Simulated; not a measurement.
Consider the redistribution: `C[O][Ga]([OH])[CH2][SiH3]` + `C[SiH3]` → `C[O][GaH][OH]` + `[SiH3]CC[SiH3]`.

Gas-phase electronic energies from the program, PBE0-D4/def2-TZVP geometries. CCSD(T)/CBS adds triple-zeta CCSD(T) − MP2 to the extrapolated MP2 energy (def2 sets, frozen cores). This one scheme is used for every species. Functionals use def2-TZVPP. B3LYP here is the variant with VWN-RPA as its local correlation; programs differ in this. For Ga outer-core shells are correlated without core-valence functions, which leaves a few kJ/mol of doubt a bond. Scalar relativity is left out up to krypton. One conformer a species, not always the lowest.

```json
{"level": "PBE0-D4", "ΔE (kcal/mol)": "14.9"}
{"level": "PBE", "ΔE (kcal/mol)": "14.7"}
{"level": "B3LYP", "ΔE (kcal/mol)": "15.0"}
{"level": "SCS-MP2/def2-QZVPP", "ΔE (kcal/mol)": "15.7"}
```

What does CCSD(T)/CBS give? (Estimate.)

The calculation gave: +16.3 kcal/mol. The listed levels differ from it by -1.4, -1.6, -1.3, -0.6 kcal/mol.

Largest T1 diagnostic among the species: 0.015.

In def2-TZVPP, CCSD(T) changes the Hartree–Fock value by +1.0 kcal/mol (the triples alone add +0.1 kcal/mol) and MP2 changes it by +1.6 kcal/mol.

CCSD(T)/CBS has its own doubt, a few kJ/mol and more with outer-core shells, so smaller differences from it don't rank the levels.

Wall times of runs on species here: PBE0-D4/def2-TZVP vibrational analysis (3 runs), 18 s to 2.4 min each. They ran on 2 to 4 threads of AMD EPYC 7R13 or Arm Neoverse V2, plus one NVIDIA H100 GPU for 2 of the runs. Shared hosts and GPUs; development build.
